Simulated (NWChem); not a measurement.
```
                    SMILES  formula  geometry optimised at
-  -----------------------  -------  ---------------------
A        [SiH3][SbH][SiH3]  Si2SbH7    PBE-D3(BJ)/def2-SVP
B  [NH]=[V]([NH2])([F])[F]  VN2H3F2    PBE-D3(BJ)/def2-SVP
C              [PH2][InH2]    InPH4          PBE0/def2-SVP
D           [NH3]->[Au][F]   AuNH3F          PBE0/def2-SVP
```

**Question.** Rank by dipole moment, lowest first, as NWChem gives it at B97-2/def2-SVP; def2 core potentials past Kr. Flexible species stand in one conformer each, which need not be the lowest.

**Answer.** A (0.17 D), C (0.92 D), B (3.20 D), D (8.57 D)
